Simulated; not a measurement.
The same substitution along the group Mg, Zn, Cd.

Gas-phase electronic energies from the program, PBE0-D4/def2-TZVP geometries. CBS: MP2 limit from def2 TZ/QZ plus the TZ coupled-cluster correction, frozen cores. Functionals use def2-TZVPP. Elements past krypton have def2 core potentials. For Cd, Mg outer-core shells are correlated without core-valence functions, which leaves a few kJ/mol of doubt a bond. Scalar relativity is left out up to krypton. Each species was taken in one conformer, which may not be the lowest.

| reaction | revPBE-D4 (kJ/mol) |
| --- | --- |
| `C[S][Mg][Cl]` + `CO[SiH](O)F` → `CO[SiH](F)OC` + `[SH][Mg][Cl]` | 26 |
| `C[S][Zn][Cl]` + `CO[SiH](O)F` → `CO[SiH](F)OC` + `[SH][Zn][Cl]` | 34 |
| `C[S][Cd][Cl]` + `CO[SiH](O)F` → `CO[SiH](F)OC` + `[SH][Cd][Cl]` | 34 |

(1) Give the CCSD(T)/CBS values in the same order. (Best estimate.)

Largest T1 diagnostic: 0.014, for `[SH][Zn][Cl]`.

Answers

(1) The program gave: 25, 32, 32 kJ/mol.

Wall times of runs on species here: PBE0-D4/def2-TZVP vibrational analysis (7 runs), 15 s to 3.4 min each. They ran on 2 to 4 threads of Arm Neoverse V2 or Intel Xeon 6975P-C (where recorded). Some shared hosts; development build.
